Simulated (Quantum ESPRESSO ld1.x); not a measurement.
Task: Species: Pa41+. Configuration: [Kr] 4d10 4f4. Method: scalar-relativistic Kohn-Sham, LDA (Slater exchange, VWN5 correlation), spin-polarised, spherical densities, point nucleus; open shells are filled with parallel spins first; computed with ld1.x of Quantum ESPRESSO 7.5. Some entries of the table are withheld. Estimate them.

orbital  occ.  eigenvalue (eV)  <r^2> (bohr^2)  r(max) (bohr)
1s down     1          -114661       0.0002697         0.0083
1s up       1          -114661       0.0002697         0.0083
2s up       1         -22722.2        0.004037          0.049
2s down     1         -22721.8        0.004037          0.049
2p up       3         -19223.7        0.003592          0.042
2p down     3         -19223.4        0.003592          0.042
3s up       1         -6958.63         0.02565          0.139
3s down     1         -6952.02         0.02563          0.139
3p up       3         -5982.51         0.02731          0.141
3p down     3         -5975.61         0.02728          0.141
3d up       5         -5130.62         0.02264          0.116
3d down     5         -5125.16         0.02260          0.116
4s up       1         -2866.34             (1)            (2)
4s down     1         -2857.41             (3)            (4)
4p up       3         -2525.93          0.1230          0.319
4p down     3         -2517.63          0.1232          0.319
4d up       5         -2193.73          0.1263          0.316
4d down     5         -2185.48          0.1267          0.316
4f up       4         -1868.52          0.1098            (5)
4f down     0         -1858.85          0.1103            (6)

Result: 
(1) 4s up <r^2> (bohr^2): 0.1093
(2) 4s up r(max) (bohr): 0.301
(3) 4s down <r^2> (bohr^2): 0.1094
(4) 4s down r(max) (bohr): 0.301
(5) 4f up r(max) (bohr): 0.265
(6) 4f down r(max) (bohr): 0.265

Cost: the run behind this took 0.86 s of wall time on one thread (processor not recorded).
